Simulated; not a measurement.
Reactions of `B[SiH2][GeH3]`.

Isolated molecules relaxed with PBE0-D4/def2-TZVP; ΔE leaves out vibrations. CBS: MP2 limit from def2 TZ/QZ plus the TZ coupled-cluster correction, frozen cores. This one scheme is used for every species. DFT in def2-TZVPP. B3LYP here is the variant with VWN-RPA as its local correlation; programs differ in this. No spin–orbit coupling; open shells (•) take unrestricted orbitals. For Ge outer-core shells are correlated without core-valence functions, which leaves a few kJ/mol of doubt a bond. Scalar relativity is left out up to krypton. One conformer a species, not always the lowest.

```tsv
reaction	HF/CBS(def2) (kJ/mol)	B3LYP-D4 (kJ/mol)	PBE0-D4 (kJ/mol)	B2PLYP (kJ/mol)	CCSD(T)/CBS(def2) (kJ/mol)
`B[SiH2][GeH3]` + `[SiH3]NCS` → `SC[NH][GeH3]` + `B[SiH2][SiH3]`	61	56	51	56	54
`B[SiH2][GeH3]` + `C=COC(C)C` → `C=C[SiH2][GeH3]` + `BOC(C)C`	-220	-207	-196	-213	-212
`B[SiH2][GeH3]` → `[BH2]`• + `[SiH2][GeH3]`•	264	361	365	359	375
`B[SiH2][GeH3]` + `O[SiH2]F` → `B[SiH2]O[SiH2]F` + GeH₄	-109	-76	-59	-77	-74
`B[SiH2][GeH3]` + `B[SiH2]O` → `BO[SiH2]B` + `[SiH3][GeH3]`	-175	-160	-147	-162	-155
`B[SiH2][GeH3]` + HCl → `Cl[SiH2][GeH3]` + BH₃	-120	-97	-88	-101	-98
`B[SiH2][GeH3]` + `C[N](C)[ZnH]` → `B[N](C)[ZnH]` + `C[SiH2][GeH3]`	-245	-243	-241	-248	-247
`B[SiH2][GeH3]` + `FCS[SiH3]` → `[SiH3]S[CH2][GeH3]` + `B[SiH2]F`	-183	-157	-146	-167	-173
`B[SiH2][GeH3]` + `C=CBC=C` → `BBC=C` + `C=C[SiH2][GeH3]`	23	24	26	25	25
`B[SiH2][GeH3]` → `[BH2][GeH2][SiH3]`	-9	-6	-5	-8	-11
```

Largest T1 diagnostic: 0.016, for `B[N](C)[ZnH]`.

Wall-clock times of runs on species here (2 to 16 atoms): PBE0-D4/def2-TZVPP single point (27 runs), 0.2 to 4.5 s each on 2 to 4 threads, plus one NVIDIA H100 GPU for one of the runs; PBE0-D4/def2-TZVP vibrational analysis (21 runs), 1.5 s to 3.5 min each on 2 to 4 threads, plus one NVIDIA H100 GPU for one of the runs. They ran on various AMD EPYC, Arm Neoverse and Intel Xeon processors (where recorded). Some hosts and some GPUs were shared with other jobs. The program was a development build.
